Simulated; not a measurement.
## Relative stability

The two ends of one reaction step of C₂H₁₁NSi, singlet (PBE0-D4/def2-TZVP).

A:

```
atom    x (Å)    y (Å)    z (Å)
 Si1  -0.8791  -0.9410   1.0654
  H2   0.4876  -0.6945   1.5963
  H3  -0.7901  -1.5802  -0.2733
  H4  -1.5176  -1.9388   1.9766
  C5  -1.9295   0.6063   1.0508
  H6   1.3667   1.5610  -0.4395
  N7   0.9168   0.8032  -0.9374
  C8   1.8846  -0.2220  -1.2929
  H9  -2.9400   0.3804   0.7023
 H10  -1.4892   1.3525   0.3890
 H11  -2.0073   1.0286   2.0554
 H12   0.5005   1.2037  -1.7686
 H13   1.3758  -1.0293  -1.8238
 H14   2.7182   0.1247  -1.9189
 H15   2.3027  -0.6543  -0.3812
```

B:

```tsv
atom	x (Å)	y (Å)	z (Å)
Si1	-0.9119	-0.6953	-0.0461
H2	2.0885	1.3270	2.0392
H3	-1.6371	-1.5118	-1.0721
H4	-0.4031	-1.6564	0.9727
C5	-2.1035	0.5378	0.6861
H6	1.6515	1.0937	1.4767
N7	0.4589	0.1494	-0.6559
C8	1.6574	-0.5194	-1.1156
H9	-2.9834	0.0276	1.0853
H10	-2.4496	1.2463	-0.0711
H11	-1.6350	1.1016	1.4954
H12	0.2902	1.0259	-1.1253
H13	1.5983	-0.8705	-2.1544
H14	2.5290	0.1362	-1.0289
H15	1.8499	-1.3919	-0.4859
```

Program: an electronic-structure code. Basis: def2-TZVPP. Cores are frozen in the correlated methods. B3LYP uses VWN-RPA correlation.

Problem. Which structure is lower at CCSD(T), and by how much? (To be estimated.)

Solution. By the calculation: B, by 17.7 kJ/mol (electronic energy, against the other). By their contacts, A is a complex of CH₆Si ([CH3][SiH3]) + CH₅N ([CH3][NH2]) and B is a complex of C₂H₉NSi (CN[SiH2]C) + H₂.

All methods give the same order:

| method | E(B) − E(A) (kJ/mol) |
| --- | --- |
| SPW92 | -16.7 |
| PBE-D4 | -17.0 |
| BLYP-D4 | -21.4 |
| r2SCAN-D4 | -21.0 |
| B97M-V | -15.1 |
| PBE0-D4 | -16.0 |
| B3LYP-D4 | -19.6 |
| r2SCAN0-D4 | -19.3 |
| BHLYP-D4 | -17.8 |
| CAM-B3LYP-D4 | -18.6 |
| wB97X-V | -16.9 |
| wB97M-V | -18.2 |
| B2PLYP | -19.4 |
| PBE-QIDH | -18.9 |
| RPA on PBE | -15.7 |
| HF | -11.2 |
| MP2 | -25.4 |
| CCSD | -15.6 |
| CCSD(T) | -17.7 |

No T1 diagnostic of these runs exceeds 0.010.

Labels in which every atom is bracketed show which atoms are joined, not bond orders.

For scale, one of the runs: CCSD(T)/def2-TZVPP, 289 basis functions, launched by `dft run in.yaml --threads 8 --pin off --events-out ev --progress --plain --max-ram 19148MiB`. Hardware: 8 CPU threads of an Intel Xeon, shared host. Wall time 2.3 min; peak host memory 9 GiB.
